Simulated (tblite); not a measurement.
Parent: `[CH3:1][SiH2:2][CH2:3][C@@H:4]1[CH2:5][CH2:6][Si@H:7]1[F:8]` with C1–Si2–C3–C4 58°, Si2–C3–C4–C5 177°, C3–C4–C5–C6 -138°, C4–C5–C6–Si7 13°, C5–C6–Si7–F8 -123°, C3–C4–Si7–C6 131°, C5H13FSi2.

Computed geometry: GFN2-xTB, gas phase. One conformer each, not checked by frequencies here.

```
coordinate of the parent    value
                  C1–Si2  1.898 Å
                  Si2–C3  1.905 Å
                   C3–C4  1.523 Å
                   C4–C5  1.550 Å
                   C5–C6  1.544 Å
                  C6–Si7  1.904 Å
                  Si7–F8  1.621 Å
                  C4–Si7  1.910 Å
               C1–Si2–C3   110.3°
               Si2–C3–C4   113.9°
                C3–C4–C5   115.1°
               C3–C4–Si7   121.0°
               C5–C4–Si7    90.3°
                C4–C5–C6    99.8°
               C5–C6–Si7    90.7°
               C6–Si7–F8   115.9°
               C4–Si7–C6    76.7°
               C4–Si7–F8   115.8°
```

Task: How does the shared frame change in `[CH3:1][SiH2:2][CH2:3][C@@H:4]1[CH:5]=[CH:6][Si@H:7]1[F:8]` with C1–Si2–C3–C4 180°, Si2–C3–C4–C5 177°, C5H11FSi2? Atoms pair as C1 = C1, Si2 = Si2, C3 = C3, C4 = C4, C5 = C5, C6 = C6, Si7 = Si7, F8 = F8 (parent first).

Result: 
```
   parent   relative  value in the relative  change
   C1–Si2     C1–Si2                1.898 Å   0.000
   Si2–C3     Si2–C3                1.902 Å  -0.003
    C3–C4      C3–C4                1.525 Å  +0.002
    C4–C5      C4–C5                1.512 Å  -0.038
    C5–C6      C5=C6                1.337 Å  -0.207
   C6–Si7     C6–Si7                1.884 Å  -0.020
   Si7–F8     Si7–F8                1.619 Å  -0.002
   C4–Si7     C4–Si7                1.928 Å  +0.018
C1–Si2–C3  C1–Si2–C3                 109.2°    -1.1
Si2–C3–C4  Si2–C3–C4                 113.0°    -0.9
 C3–C4–C5   C3–C4–C5                 114.0°    -1.1
C3–C4–Si7  C3–C4–Si7                 119.3°    -1.7
C5–C4–Si7  C5–C4–Si7                  87.0°    -3.3
 C4–C5–C6   C4–C5–C6                 105.7°    +5.9
C5–C6–Si7  C5–C6–Si7                  94.1°    +3.4
C6–Si7–F8  C6–Si7–F8                 117.2°    +1.3
C4–Si7–C6  C4–Si7–C6                  73.2°    -3.5
C4–Si7–F8  C4–Si7–F8                 115.5°    -0.3
```

Of the parent's bonds, C5–C6 changes most (-0.207 Å). Point group C1 → C1.

Timing: of two timed runs behind this (GFN2-xTB geometry optimisation; inputs of 19 to 21 atoms), the shorter took 0.43 s of wall time and the longer 1.4 s, on one thread of Arm Neoverse N1 or Arm Neoverse V1. The hosts were shared, so the times are rough.
